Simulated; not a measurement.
`Cl[SiH2][O][GeH3]` + `[F][Zn][CH2][SiH3]` → `[SiH3][SiH2][O][GeH3]` + `[F][Zn][CH2]Cl`  (redistribution)

Computed with an electronic-structure code on PBE0-D4/def2-TZVP structures; ΔE is electronic, products minus reactants. CBS: MP2 limit from def2 TZ/QZ plus the TZ coupled-cluster correction, frozen cores. DFT in def2-TZVPP. B3LYP here is the variant with VWN-RPA as its local correlation; programs differ in this. For Ge outer-core shells are correlated without core-valence functions, which leaves a few kJ/mol of doubt a bond. Scalar relativity is left out up to krypton. One conformer a species, not always the lowest.

`Cl[SiH2][O][GeH3]`:

Z-matrix (Å, degrees):
```
Si
O 1 1.616
Cl 1 2.062 2 110.4
H 1 1.477 2 109.0 3 118.2
H 1 1.481 2 111.6 3 -117.7
Ge 2 1.786 1 134.9 3 41.8
H 6 1.533 2 107.8 1 -77.7
H 6 1.532 2 104.8 1 162.7
H 6 1.536 2 108.2 1 43.2
```

`[F][Zn][CH2][SiH3]`:

Cartesian coordinates in Å:
```
F -0.588 2.164 2.831
Zn -0.287 0.837 1.727
C 0.041 -0.618 0.526
Si 0.135 -0.102 -1.264
H 0.979 -1.096 0.828
H -0.760 -1.352 0.663
H -1.140 0.543 -1.683
H 0.385 -1.260 -2.166
H 1.233 0.883 -1.461
```

`[SiH3][SiH2][O][GeH3]`:

Z-matrix (Å, degrees):
```
Si
Si 1 2.349
H 1 1.490 2 110.7
H 1 1.489 2 109.8 3 119.4
H 1 1.489 2 111.4 3 -120.3
O 2 1.638 1 112.2 3 61.6
H 2 1.493 1 108.2 3 -60.8
H 2 1.487 1 109.9 3 -178.5
Ge 6 1.776 2 134.7 1 -53.1
H 9 1.532 6 105.4 2 -179.8
H 9 1.538 6 108.4 2 -59.9
H 9 1.538 6 108.2 2 60.4
```

`[F][Zn][CH2]Cl`:

```xyz
6

F    -0.344   -1.588    2.494
Zn   -0.123   -0.589    1.077
C     0.114    0.491   -0.500
Cl   -0.197   -0.521   -1.946
H     1.128    0.878   -0.588
H    -0.580    1.329   -0.537
```

```json
{"level": "PBE-D4", "ΔE (eV)": "1.92"}
{"level": "ωB97M-V", "ΔE (eV)": "2.19"}
{"level": "r2SCAN", "ΔE (eV)": "2.12"}
{"level": "PBE0", "ΔE (eV)": "2.03"}
{"level": "B3LYP", "ΔE (eV)": "2.06"}
{"level": "SCS-MP2/def2-TZVPP", "ΔE (eV)": "2.24"}
{"level": "SCS-MP2/def2-QZVPP", "ΔE (eV)": "2.25"}
{"level": "HF/CBS(def2)", "ΔE (eV)": "2.24"}
```

(1) What does CCSD(T)/CBS give? (Estimate.)

Largest T1 diagnostic among the species: 0.015.

Answers

(1) The program gave: +2.16 eV. The listed levels differ from it by -0.24, 0.03, -0.04, -0.13, -0.10, 0.08, 0.09, 0.08 eV.

From PBE to PBE0 (25 % exact exchange), in def2-TZVPP and without D4, ΔE moves by +0.11 eV.

CCSD(T)/CBS has its own doubt, a few kJ/mol and more with outer-core shells, so smaller differences from it don't rank the levels.

Wall-clock times of runs on species here (6 to 12 atoms): PBE-D4/def2-TZVPP single point (4 runs), 1.8 to 5 s each on 2 to 4 threads; PBE0-D4/def2-TZVPP single point (4 runs), 2.2 to 7.5 s each on 2 to 4 threads; wB97M-V/def2-TZVPP single point (4 runs), 8 to 25 s each on 2 to 4 threads; MP2/def2-QZVPP single point (2 runs), 8.1 to 19 s each on 2 to 4 threads, plus one NVIDIA H100 GPU for one of the runs; CCSD(T)/def2-TZVPP single point (2 runs), 6 to 61 s each on 2 to 4 threads, plus one NVIDIA H100 GPU for one of the runs; PBE0-D4/def2-TZVP vibrational analysis (3 runs), 62 s to 7.6 min each on 2 to 4 threads. They ran on various Arm Neoverse and Intel Xeon processors (where recorded). Some hosts and some GPUs were shared, so the times are rough. The program was a development build.
